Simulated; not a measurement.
Species: La+. Configuration: [Xe] 5d2 (the NIST ground configuration). All-electron calculation, scalar-relativistic Kohn-Sham, PBE, spin-unpolarised, spherical densities, finite nucleus; Fermi nuclear charge, rms radius 4.855 fm. Program: a radial shooting solver on a logarithmic mesh with Libxc functionals.

Local quantities along the radius. ELF = 1/(1 + alpha^2) is the electron localisation function; alpha = (tau - tau_W)/tau_unif compares the Pauli kinetic energy density with that of the uniform gas. tau is taken from the large components.

```
   r/bohr * ELF (the largest magnitude, 0.999, reaches the edge; | marks zero)
 0.001856 |                                                      *
 0.002496 |                                                      *
 0.003355 |                                                      *
 0.004511 |                                                      *
 0.006065 |                                                      *
 0.008154 |                                                      *
  0.01096 |                                                     *
  0.01474 |                                                    *
  0.01982 |                                              *
  0.02664 |                             *
  0.03582 |                 *
  0.04816 |                       *
  0.06475 |                                     *
  0.08705 |                                       *
    0.117 |                        *
   0.1574 |                   *
   0.2116 |                                     *
   0.2844 |                                       *
   0.3824 |             *
   0.5183 |                          *
   0.6968 |                                         *
   0.9369 |                        *
     1.26 |               *
    1.693 |                                       *
    2.277 |                                 *
    3.061 |         *
    4.116 | *
    5.533 |*
    7.439 *
       10 *
```

On this mesh the ELF has minima near r = 0.036, 0.14, 0.45, 1.1 bohr, which separate the shells, and maxima near 0.075 (0.75), 0.25 (0.76), 0.70 (0.77), 2.0 (0.74).

Run time: the calculation behind this needed 0.11 s of wall time on one thread of Arm Neoverse V2. The host was shared with other jobs.
